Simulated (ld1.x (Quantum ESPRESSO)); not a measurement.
Results of a calculation; reference values are marked as such.
Pseudopotentials across the periodic table

Generated with ld1.x 7.5 (TM, RRKJ, ultrasoft, PAW), atompaw 4.2 or ONCVPSP 4.0.1. The cutoff is in Ry: for ld1.x and atompaw files where the sum of valence levels is converged to 10 mRy in a Bessel basis, for ONCV files where the hardest occupied wave has 1 mHa per electron of residual kinetic energy. The error is the largest all-electron minus pseudo excitation energy over each file’s own four to seven test configurations (ionisations up to +4, promotions, holes and added fractions of an electron), all of which were solved. The labels leave out finer settings (local radius, basis sizes, second energies), which also bear on the numbers. Spin-polarised tests are not counted. The rows are a selection from randomly drawn settings: files with unsolved tests, undetermined cutoffs or missed reference levels are left out.

```tsv
element	potential	cutoff (Ry)	largest error (meV)	bound ghosts
Sc	RRKJ, LDA (PZ), fully relativistic, rc 2.95/2.75/1.35 (spd), local s, core correction yes, reference 3d1 4s1 4p0	70	-528	none
Pd	RRKJ, PBEsol, scalar-relativistic, rc 1.40/1.45/1.35 (spd), local p, core correction yes, reference 4s2 4p6 4d10 5s0	70	+491	none
```

Task: Fill in the row for Mn: RRKJ, LDA (PZ), scalar-relativistic, rc 2.60/3.05/2.00 (spd), local smoothed, core correction yes, reference 3d5 4s1 4p0.

Result: cutoff 45 Ry, largest error -274 meV, bound ghosts: none.

Task: Fill in the row for Co: TM, LDA (PZ), scalar-relativistic, rc 2.45/2.30/1.75 (spd), local smoothed, core correction yes, reference 3d7 4s2 4p0.

Result: cutoff 90 Ry, largest error -225 meV, bound ghosts: none.

Task: Fill in the row for Ra: RRKJ, PBEsol, scalar-relativistic, rc 4.20/3.60/4.20 (spd), local s, core correction yes, reference 6p6 6d0 7s2 7p0.

Result: cutoff 8 Ry, largest error -357 meV, bound ghosts: none.

Run times: 5 timed runs behind this took 1.6 to 6.6 s of wall time each (median 2.6 s), on one thread (processor not recorded).
